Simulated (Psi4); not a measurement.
C6H17Si2Te, charge +1, singlet, geometry from GFN2-xTB (a state made from the parent by changing its charge) (core potentials on Te), with bond 23-8 at 1.3 times its length; M06-2X/def2-SV(P) (Psi4 1.11).

Psi4 was given this input:
```
memory 2 GB

molecule {
1 1
  C    -1.23253040   -1.43281137    0.24172316
  Si   -2.27798321   -0.07651055   -0.50124435
  C    -3.71451131    0.59274112    0.52516483
  C    -2.14443084    0.34404607   -2.33953846
  Te   -0.05801472    0.30814672    0.93983490
  Si    2.10207487   -0.21211572   -0.48647625
  C     3.21014129    1.28286990   -0.10701532
  C     2.72570880   -1.86185139    0.23039249
  C     1.61029690   -0.33652958   -2.32602879
  H    -1.63364569   -1.99652459    1.07085050
  H    -0.66858775   -2.07000288   -0.42224618
  H    -4.63997485    0.08408347    0.26788127
  H    -3.86642618    1.65512570    0.34811625
  H    -3.54192640    0.45088036    1.58969061
  H    -3.05435072    0.04554822   -2.85252663
  H    -1.31360105   -0.16577687   -2.81797022
  H    -2.02126242    1.41329310   -2.49285104
  H     3.36988720    1.39775160    0.96170581
  H     4.18407789    1.16570086   -0.57194258
  H     2.78027050    2.20906536   -0.47890609
  H     2.92868260   -1.77531802    1.29500707
  H     3.64698099   -2.17065824   -0.25479088
  H     1.78759643   -2.90454541    0.05726518
  H     0.93863989   -1.16892432   -2.51696057
  H     1.14113824    0.57578754   -2.68377422
  H     2.49744949   -0.49975736   -2.93001411
}

set basis def2-sv(p)

energy('m06-2x')
print_variables()
```

Task: What does Psi4 print? Leave out banner, timings and long lists.

Result: 
```
   => Loading Basis Set <=

    Name: DEF2-SV(P)
    Role: ORBITAL
    Keyword: BASIS

    !!!  WARNING: ECP capability is in beta. Please check occupations closely.  !!!

         ---------------------------------------------------------
                                   SCF
               by Justin Turney, Rob Parrish, Andy Simmonett
                          and Daniel G. A. Smith
                              RKS Reference
         ---------------------------------------------------------

  ==> Geometry <==

    Molecular point group: c1
    Full point group: C1

    Geometry (in Angstrom), charge = 1, multiplicity = 1:

       Center              X                  Y                   Z               Mass
    ------------   -----------------  -----------------  -----------------  -----------------
         C           -1.216359193083    -1.473660499176     0.108539281968    12.000000000000
         SI          -2.261812003083    -0.117359679176    -0.634428228032    27.976926534650
         C           -3.698340103083     0.551891990824     0.391980951968    12.000000000000
         C           -2.128259633083     0.303196940824    -2.472722338032    12.000000000000
         TE          -0.041843513083     0.267297590824     0.806651021968   129.906222748000
         SI           2.118246076917    -0.252964849176    -0.619660128032    27.976926534650
         C            3.226312496917     1.242020770824    -0.240199198032    12.000000000000
         C            2.741880006917    -1.902700519176     0.097208611968    12.000000000000
         C            1.626468106917    -0.377378709176    -2.459212668032    12.000000000000
         H           -1.617474483083    -2.037373719176     0.937666621968     1.007825032230
         H           -0.652416543083    -2.110852009176    -0.555430058032     1.007825032230
         H           -4.623803643083     0.043234340824     0.134697391968     1.007825032230
         H           -3.850254973083     1.614276570824     0.214932371968     1.007825032230
         H           -3.525755193083     0.410031230824     1.456506731968     1.007825032230
         H           -3.038179513083     0.004699090824    -2.985710508032     1.007825032230
         H           -1.297429843083    -0.206625999176    -2.951154098032     1.007825032230
         H           -2.005091213083     1.372443970824    -2.626034918032     1.007825032230
         H            3.386058406917     1.356902470824     0.828521931968     1.007825032230
         H            4.200249096917     1.124851730824    -0.705126458032     1.007825032230
         H            2.796441706917     2.168216230824    -0.612089968032     1.007825032230
         H            2.944853806917    -1.816167149176     1.161823191968     1.007825032230
         H            3.663152196917    -2.211507369176    -0.387974758032     1.007825032230
         H            1.803767636917    -2.945394539176    -0.075918698032     1.007825032230
         H            0.954811096917    -1.209773449176    -2.650144448032     1.007825032230
         H            1.157309446917     0.534938410824    -2.816958098032     1.007825032230
         H            2.513620696917    -0.540606489176    -3.063197988032     1.007825032230

  Running in c1 symmetry.

  Rotational constants: A =      0.03720  B =      0.01633  C =      0.01393 [cm^-1]
  Rotational constants: A =   1115.32560  B =    489.52409  C =    417.64104 [MHz]
  Nuclear repulsion =  817.584158751497284

  Charge       = 1
  Multiplicity = 1
  Electrons    = 104
  Nalpha       = 52
  Nbeta        = 52

  ==> Algorithm <==

  SCF Algorithm Type is DF.
  DIIS enabled.
  MOM disabled.
  Fractional occupation disabled.
  Guess Type is SAD.
  Energy threshold   = 1.00e-06
  Density threshold  = 1.00e-06
  Integral threshold = 1.00e-12

  ==> Primary Basis <==

  Basis Set: DEF2-SV(P)
    Blend: DEF2-SV(P)
    Number of shells: 96
    Number of basis functions: 180
    Number of Cartesian functions: 190
    Spherical Harmonics?: true
    Max angular momentum: 2

  Core potential: DEF2-SV(P)
    Number of shells: 4
    Number of ECP primitives: 18
    Number of ECP core electrons: 28
    Max angular momentum: 3

  ==> DFT Potential <==

   => LibXC <=

    Version 7.1.2
    S. Lehtola, C. Steigemann, M. J. T. Oliveira, and M. A. L. Marques,  SoftwareX 7, 1–5 (2018) (10.1016/j.softx.2017.11.002)

   => Composite Functional: M06-2X <=

    Hybrid M06-2X Meta-GGA XC Functional  (10.1007/s00214-007-0310-x)
    Y. Zhao and D. G. Truhlar,  Theor. Chem. Acc., 120, 215, 2008

    Deriv               =              1
    GGA                 =           TRUE
    Meta                =           TRUE

    Exchange Hybrid     =           TRUE
    MP2 Hybrid          =          FALSE

   => Exchange Functionals <=

    1.0000   XC_HYB_MGGA_X_M06_2X

   => Exact (HF) Exchange <=

    0.5400               HF

   => Correlation Functionals <=

    1.0000   XC_MGGA_C_M06_2X

   => LibXC Density Thresholds  <==

    XC_MGGA_C_M06_2X:  1.00E-12
    XC_HYB_MGGA_X_M06_2X:  1.00E-15

   => Molecular Quadrature <=

    Radial Scheme          =       TREUTLER
    Pruning Scheme         =           NONE
    Nuclear Scheme         =       TREUTLER

    Blocking Scheme        =         OCTREE
    BS radius alpha        =              1
    Pruning alpha          =              1
    Radial Points          =             75
    Spherical Points       =            302
    Total Points           =         546326
    Total Blocks           =           3965
    Max Points             =            256
    Max Functions          =            170
    Weights Tolerance      =       1.00E-15

   => Loading Basis Set <=

    Name: (DEF2-SV(P) AUX)
    Role: JKFIT
    Keyword: DF_BASIS_SCF

  ==> Integral Setup <==

  SCF_SUBTYPE=INCORE selected. In-core MEM_DF algorithm will be used.
  Using in-core AOs.

  ==> MemDFJK: Density-Fitted J/K Matrices <==

    J tasked:                   Yes
    K tasked:                   Yes
    wK tasked:                   No
    Algorithm:                 Core
    Schwarz Cutoff:           1E-12
    Mask sparsity (%):       8.6543
    Fitting Condition:        1E-10

   => Auxiliary Basis Set <=

  Basis Set: (DEF2-SV(P) AUX)
    Blend: DEF2-UNIVERSAL-JKFIT
    Number of shells: 374
    Number of basis functions: 1230
    Number of Cartesian functions: 1493
    Spherical Harmonics?: true
    Max angular momentum: 5

  Minimum eigenvalue in the overlap matrix is 3.1775461953E-03.
  Reciprocal condition number of the overlap matrix is 5.4486216869E-04.
    Using symmetric orthogonalization.

  ==> Pre-Iterations <==

  SCF Guess: Superposition of Atomic Densities via on-the-fly atomic UHF (no occupation information).

   -------------------------
    Irrep   Nso     Nmo
   -------------------------
     A        180     180
   -------------------------
    Total     180     180
   -------------------------

  ==> Iterations <==

                           Total Energy        Delta E     RMS |[F,P]|

   @DF-RKS iter SAD: -1082.18411180962266   -1.08218e+03   0.00000e+00
   @DF-RKS iter   1: -1084.33418355625804   -2.15007e+00   6.31440e-03 DIIS/ADIIS
   @DF-RKS iter   2: -1084.47286032373313   -1.38677e-01   5.46364e-03 DIIS/ADIIS
   @DF-RKS iter   3: -1085.01517787597413   -5.42318e-01   6.59077e-04 DIIS/ADIIS
   @DF-RKS iter   4: -1085.02270104723175   -7.52317e-03   2.92736e-04 DIIS/ADIIS
   @DF-RKS iter   5: -1085.02434113403456   -1.64009e-03   6.86667e-05 DIIS
   @DF-RKS iter   6: -1085.02443380239288   -9.26684e-05   1.77237e-05 DIIS
   @DF-RKS iter   7: -1085.02444109001840   -7.28763e-06   5.38865e-06 DIIS
   @DF-RKS iter   8: -1085.02444183902458   -7.49006e-07   1.89825e-06 DIIS
   @DF-RKS iter   9: -1085.02444193649944   -9.74749e-08   5.06717e-07 DIIS
  Energy and wave function converged.

  ==> Post-Iterations <==

   Electrons on quadrature grid:
      Ntotal   =  103.9999503751 ; deviation = -4.962e-05

    Orbital Energies [Eh]
    ---------------------

    Doubly Occupied:

[...]
      52A     -0.442209

    Virtual:

[...]
    Final Occupation by Irrep:
              A
    DOCC [    52 ]
    NA   [    52 ]
    NB   [    52 ]

  @DF-RKS Final Energy: -1085.02444193649944

   => Energetics <=

    Nuclear Repulsion Energy =            817.5841587514972844
    One-Electron Energy =               -3200.4033854026838526
    Two-Electron Energy =                1346.2088406630007285
    DFT Exchange-Correlation Energy =     -48.4140559483136954
    Empirical Dispersion Energy =           0.0000000000000000
    VV10 Nonlocal Energy =                  0.0000000000000000
    Total Energy =                      -1085.0244419364994428

Computation Completed

Properties will be evaluated at   0.000000,   0.000000,   0.000000 [a0]

Properties computed using the SCF density matrix

 Multipole Moments:

 ------------------------------------------------------------------------------------
     Multipole            Electronic (a.u.)      Nuclear  (a.u.)        Total (a.u.)
 ------------------------------------------------------------------------------------

 L = 1.  Multiply by 2.5417464519 to convert [e a0] to [Debye]
 Dipole X            :         -6.6711696            5.8693032           -0.8018664
 Dipole Y            :         24.5087738          -24.8648048           -0.3560310
 Dipole Z            :         75.0385428          -76.2308647           -1.1923219
 Magnitude           :                                                    1.4803309

 ------------------------------------------------------------------------------------

  Variable Map:
  ----------------------------------------------------------------------------
[...]
  Array Variable Map:
  ----------------------------------------------------------------------------
[...]
[...]
```
